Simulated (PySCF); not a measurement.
Excitation energy of Po⁺ by level of theory

Po⁺ [Xe] 4f14 5d10 6s2 6p3 (4S) → Po⁺ [Xe] 4f14 5d10 6s1 6p3 7s1 (6S), as a difference of total energies. Computed with PySCF 2.14 in x2c-TZVPPall with one added diffuse shell each of s, p, d, f type (12s8p7d4f, 99 functions), with scalar relativity by spin-free X2C-1e. Correlated levels: valence: [Xe] 4f14 5d10 frozen. The calculations carry no spin-orbit coupling.

```
           method  excitation energy (eV)
              UHF                  16.998
    MP2 (valence)                  17.748
SCS-MP2 (valence)                  18.115
   CCSD (valence)                  17.848
CCSD(T) (valence)                  17.874
```

Problem. How much does correlation contribute at CCSD(T) (valence)?

Solution. 17.874 − (16.998) = 0.876 eV, measured against UHF.

Spin-orbit coupling is strong in these open shells (close to jj coupling). The scalar numbers leave it out and a first-order estimate fails, so it can dominate the gap to the real levels.

The promoted electron is Rydberg-like, and one or two diffuse shells describe it only roughly, which tends to raise the upper state.
